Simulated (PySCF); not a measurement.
Molfile (atoms numbered from 1):
```
C7H12Si
     RDKit          3D

 20 20  0  0  0  0  0  0  0  0999 V2000
    2.8230    0.3065    0.5321 Si  0  0  0  0  0  4  0  0  0  0  0  0
    1.6686   -1.0662   -0.1204 C   0  0  0  0  0  0  0  0  0  0  0  0
    0.2519   -0.5968   -0.1621 C   0  0  0  0  0  0  0  0  0  0  0  0
   -0.3651   -0.2190   -1.2842 C   0  0  0  0  0  0  0  0  0  0  0  0
   -1.7981    0.2295   -1.2794 C   0  0  0  0  0  0  0  0  0  0  0  0
   -2.1532    0.9276    0.0324 C   0  0  0  0  0  0  0  0  0  0  0  0
   -1.6040    0.1705    1.2049 C   0  0  0  0  0  0  0  0  0  0  0  0
   -0.4730   -0.5210    1.1008 C   0  0  0  0  0  0  0  0  0  0  0  0
    2.4097    0.7029    1.8790 H   0  0  0  0  0  0  0  0  0  0  0  0
    4.1920   -0.2139    0.5730 H   0  0  0  0  0  0  0  0  0  0  0  0
    2.7468    1.4585   -0.3669 H   0  0  0  0  0  0  0  0  0  0  0  0
    1.7463   -1.9432    0.5250 H   0  0  0  0  0  0  0  0  0  0  0  0
    1.9891   -1.3676   -1.1187 H   0  0  0  0  0  0  0  0  0  0  0  0
    0.1299   -0.2872   -2.2428 H   0  0  0  0  0  0  0  0  0  0  0  0
   -1.9887    0.8967   -2.1220 H   0  0  0  0  0  0  0  0  0  0  0  0
   -2.4396   -0.6521   -1.4112 H   0  0  0  0  0  0  0  0  0  0  0  0
   -1.7209    1.9365    0.0445 H   0  0  0  0  0  0  0  0  0  0  0  0
   -3.2356    1.0370    0.1191 H   0  0  0  0  0  0  0  0  0  0  0  0
   -2.1320    0.2524    2.1438 H   0  0  0  0  0  0  0  0  0  0  0  0
   -0.0521   -1.0404    1.9500 H   0  0  0  0  0  0  0  0  0  0  0  0
  1  2  1  0
  2  3  1  0
  3  4  2  0
  4  5  1  0
  5  6  1  0
  6  7  1  0
  7  8  2  0
  8  3  1  0
  1  9  1  0
  1 10  1  0
  1 11  1  0
  2 12  1  0
  2 13  1  0
  4 14  1  0
  5 15  1  0
  5 16  1  0
  6 17  1  0
  6 18  1  0
  7 19  1  0
  8 20  1  0
M  END
```

[PySCF 2.14.0 with density-fitted response routines: geometry from GFN2-xTB; GIAO PBE0/pcSseg-1 shieldings; one computed conformer; equivalent nuclei averaged; isolated molecule; non-relativistic Hamiltonian]

Referencing at the same level of theory: TMS for 13C (σ = 186.93 ppm) and 1H (σ = 31.72 ppm) and 29Si (σ = 349.16 ppm).

```json
{"atoms": "H14", "nucleus": "1H", "count": "1", "δ (ppm)": "?"}
{"atoms": "H9/H10/H11", "nucleus": "1H", "count": "3", "δ (ppm)": "3.84"}
{"atoms": "H17/H18", "nucleus": "1H", "count": "2", "δ (ppm)": "?"}
{"atoms": "H20", "nucleus": "1H", "count": "1", "δ (ppm)": "6.07"}
{"atoms": "Si1", "nucleus": "29Si", "count": "1", "δ (ppm)": "-67.7"}
{"atoms": "C6", "nucleus": "13C", "count": "1", "δ (ppm)": "?"}
{"atoms": "H12/H13", "nucleus": "1H", "count": "2", "δ (ppm)": "1.77"}
{"atoms": "C8", "nucleus": "13C", "count": "1", "δ (ppm)": "134.9"}
{"atoms": "H19", "nucleus": "1H", "count": "1", "δ (ppm)": "6.14"}
{"atoms": "C3", "nucleus": "13C", "count": "1", "δ (ppm)": "?"}
{"atoms": "C7", "nucleus": "13C", "count": "1", "δ (ppm)": "135.3"}
{"atoms": "C4", "nucleus": "13C", "count": "1", "δ (ppm)": "125.5"}
{"atoms": "C2", "nucleus": "13C", "count": "1", "δ (ppm)": "?"}
{"atoms": "C5", "nucleus": "13C", "count": "1", "δ (ppm)": "26.0"}
{"atoms": "H15/H16", "nucleus": "1H", "count": "2", "δ (ppm)": "2.22"}
```

**Question.** Fill in the missing shifts.

**Answer.** 
- C3: 141.2 ppm, fully substituted alkene carbon; an sp2 carbon of a C=C bond
- C6: 26.4 ppm, allylic sp3 CH2; a saturated carbon with 2 carbon neighbours and no heteroatom attached
- C2: 21.6 ppm, allylic sp3 CH2 bonded to Si
- H14: 5.70 ppm, hydrogen on an alkene CH; attached to an sp2 carbon and in the plane of the double bond
- H17/H18: 2.19 ppm, hydrogen on an allylic sp3 CH2; allylic position

Shifts are as computed. Against solution values, carbons near 30 ppm lie about +3 ppm off and those near 130 ppm about +5 ppm. Of 1211 compounds with measured shifts, 218 miss one by over three times the rms of a fit or turn the order of signals round; such compounds aren't used in these exercises.

The PBE0/pcSseg-1 NMR shielding run behind this (20 atoms in its input) took 31 s on one thread (processor not recorded).
